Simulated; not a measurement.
Species: Pm+. Configuration: [Xe] 4f5 6s1. All-electron calculation, scalar-relativistic Kohn-Sham, RPBE, spin-polarised, spherical densities, finite nucleus; open shells are filled with parallel spins first (spin-orbit coupling, left out, can overturn this in heavy ions); Fermi nuclear charge, rms radius 4.962 fm. Program: a radial shooting solver on a logarithmic mesh with Libxc functionals.

Normalised radial functions P(r) = r R(r), r in bohr:

r	5s up	5p up	4f up
0.002409	0.0766	0.0036	0.0000
0.002804	0.0854	0.0047	0.0000
0.003265	0.0947	0.0061	0.0000
0.003801	0.1045	0.0079	0.0000
0.004425	0.1144	0.0103	0.0000
0.005151	0.1243	0.0133	0.0000
0.005997	0.1338	0.0171	0.0000
0.007037	0.1425	0.0223	0.0000
0.008192	0.1491	0.0285	0.0000
0.009537	0.1529	0.0364	0.0000
0.0111	0.1530	0.0460	0.0000
0.01293	0.1482	0.0578	0.0001
0.01505	0.1370	0.0720	0.0001
0.01752	0.1183	0.0886	0.0002
0.02039	0.0910	0.1077	0.0003
0.02374	0.0543	0.1288	0.0005
0.02786	0.0059	0.1523	0.0009
0.03243	-0.0478	0.1741	0.0015
0.03776	-0.1057	0.1931	0.0025
0.04396	-0.1625	0.2061	0.0043
0.05117	-0.2105	0.2089	0.0071
0.05957	-0.2405	0.1970	0.0116
0.06935	-0.2425	0.1660	0.0187
0.08074	-0.2081	0.1131	0.0297
0.09399	-0.1331	0.0382	0.0462
0.1103	-0.0150	-0.0589	0.0720
0.1284	0.1190	-0.1570	0.1072
0.1495	0.2479	-0.2432	0.1557
0.174	0.3376	-0.2960	0.2199
0.2026	0.3541	-0.2945	0.3015
0.2358	0.2755	-0.2251	0.4002
0.2746	0.1037	-0.0890	0.5130
0.3196	-0.1275	0.0921	0.6337
0.3721	-0.3558	0.2775	0.7530
0.4367	-0.5105	0.4200	0.8645
0.5084	-0.5109	0.4550	0.9432
0.5918	-0.3450	0.3652	0.9846
0.689	-0.0425	0.1582	0.9842
0.8021	0.3236	-0.1256	0.9440
0.9337	0.6627	-0.4259	0.8711
1.087	0.8982	-0.6809	0.7758
1.265	0.9892	-0.8442	0.6684
1.473	0.9374	-0.8941	0.5572
1.729	0.7704	-0.8317	0.4437
2.013	0.5641	-0.6942	0.3450
2.343	0.3654	-0.5222	0.2592
2.728	0.2085	-0.3543	0.1882
3.175	0.1040	-0.2162	0.1322
3.697	0.0448	-0.1178	0.0894
4.303	0.0163	-0.0562	0.0574
5.01	0.0048	-0.0229	0.0342
5.832	0.0011	-0.0078	0.0189
6.844	0.0002	-0.0020	0.0093
7.968	0.0000	-0.0005	0.0042
9.276	0.0000	-0.0001	0.0016
10.8	0.0000	0.0000	0.0005
12.57	0.0000	0.0000	0.0001

5s up: eigenvalue -48.711 eV, 4 radial nodes at r = 0.0284, 0.112, 0.295, 0.702 bohr, <r> = 1.43 bohr, 90 % of the charge inside 2.07 bohr. 5p up: eigenvalue -29.324 eV, 3 radial nodes at r = 0.100, 0.297, 0.752 bohr, <r> = 1.68 bohr, 90 % of the charge inside 2.46 bohr. 4f up: eigenvalue -9.163 eV, 0 radial nodes, <r> = 1.03 bohr, 90 % of the charge inside 1.82 bohr.

Timing: the calculation behind this took 0.28 s of wall time on one thread (processor not recorded).
